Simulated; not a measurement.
`[CH3][Al]1[CH2][SnH2]1`, charge 0, multiplicity 1.

(1) Give a relaxed structure at PBE0-D4/def2-TZVP. (Best estimate.)

## Answers

(1) The program gave:
Cartesian coordinates in Å:
```
C -0.177 1.957 1.423
Al -0.021 0.389 0.285
C -0.625 -0.533 -1.288
Sn 0.937 -1.888 -0.352
H -0.449 1.663 2.441
H -0.928 2.657 1.050
H 0.783 2.478 1.487
H -0.344 -0.173 -2.280
H -1.625 -0.969 -1.330
H 0.246 -3.406 0.031
H 2.203 -2.174 -1.469
```
Point group Cs.
This is one stationary point; other conformers may exist.

Wall-clock time of a run on this molecule: PBE0-D4/def2-TZVP vibrational analysis, 80 s. It ran on 4 threads of Intel Xeon 6975P-C. Shared host; development build.
